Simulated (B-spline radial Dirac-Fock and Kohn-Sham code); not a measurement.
Magnetic form factor of the 4d shell of Fm⁶¹⁺

System: the Fm⁶¹⁺ ion in the configuration [Kr] 4d3.

Level of theory: Dirac-Fock densities; an atomic code on a B-spline grid. ⟨j_K⟩ is the integral of the 4d radial density with the spherical Bessel function j_K(4πsr), s = sin θ/λ.

```
s (Å⁻¹)    ⟨j0⟩    ⟨j2⟩    ⟨j4⟩
      0  1.0000  0.0000  0.0000
   0.05  0.9984  0.0006  0.0000
    0.1  0.9938  0.0025  0.0000
   0.15  0.9860  0.0056  0.0000
    0.2  0.9752  0.0099  0.0000
   0.25  0.9615  0.0153  0.0001
    0.3  0.9450  0.0218  0.0002
   0.35  0.9258  0.0293  0.0003
    0.4  0.9041  0.0377  0.0005
   0.45  0.8800  0.0469  0.0008
    0.5  0.8537  0.0568  0.0013
    0.6  0.7954  0.0784  0.0025
    0.7  0.7310  0.1014  0.0045
    0.8  0.6623  0.1249  0.0073
    0.9  0.5911  0.1479  0.0110
      1  0.5193  0.1696  0.0158
    1.1  0.4485  0.1891  0.0217
    1.2  0.3803  0.2057  0.0285
    1.4  0.2567  0.2285  0.0450
    1.6  0.1557  0.2359  0.0638
```

Radial moments of the shell: ⟨r²⟩ = 0.08498, ⟨r⁴⟩ = 0.01051, ⟨r⁶⟩ = 0.001692 in powers of bohr.

Values without a named source are computed, but for edge energies of neutral atoms, which are taken from tables.
